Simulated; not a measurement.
Species: Re4+. Configuration: [Xe] 4f14 5d3 (the NIST ground configuration). Calculated with a radial shooting solver on a logarithmic mesh with Libxc functionals: scalar-relativistic Kohn-Sham, PBEsol, spin-unpolarised, spherical densities, point nucleus.

Local quantities along the radius. ELF = 1/(1 + alpha^2) is the electron localisation function; alpha = (tau - tau_W)/tau_unif compares the Pauli kinetic energy density with that of the uniform gas. tau is taken from the large components.

```
   r/bohr * ELF (the largest magnitude, 0.999, reaches the edge; | marks zero)
 0.001021 |                                                      *
 0.001362 |                                                      *
 0.001816 |                                                      *
 0.002403 |                                                      *
 0.003205 |                                                      *
  0.00424 |                                                      *
 0.005656 |                                                      *
 0.007483 |                                                     *
 0.009981 |                                                    *
  0.01331 |                                               *
  0.01761 |                                 *
  0.02349 |                   *
  0.03108 |                    *
  0.04146 |                                  *
  0.05529 |                                        *
  0.07316 |                               *
  0.09758 |                  *
   0.1291 |                            *
   0.1722 |                                       *
   0.2297 |                       *
   0.3039 |                *
   0.4053 |                                     *
   0.5363 |                                   *
   0.7153 |                   *
   0.9464 |                       *
    1.262 |                                 *
    1.684 |                      *
    2.228 |     *
    2.971 |*
    3.931 *
    5.243 *
```

On this mesh the ELF has minima near r = 0.027, 0.098, 0.26, 0.83 bohr, which separate the shells, and maxima near 0.055 (0.74), 0.17 (0.72), 0.47 (0.71), 1.3 (0.62).

Self-consistent cycle (total energy in hartree, residual of the potential): 1: -16644.38131, 2e+01; 2: -16676.07500, 1e+01; 3: -16683.69306, 1e+00; 4: -16683.66712, 2e+00; 5: -16683.98590, 2e-01; 6: -16683.99478, 6e-02; 7: -16683.99497, 4e-02; 8: -16683.99520, 6e-03; 9: -16683.99521, 1e-04; 10: -16683.99521, 2e-05; 11: -16683.99521, 2e-05; 12: -16683.99521, 2e-06; 13: -16683.99521, 2e-08; 14: -16683.99521, 7e-09.

Timing: the calculation behind this took 0.18 s of wall time on one thread of Intel Xeon Platinum 8488C. The host was shared, so the time is rough.
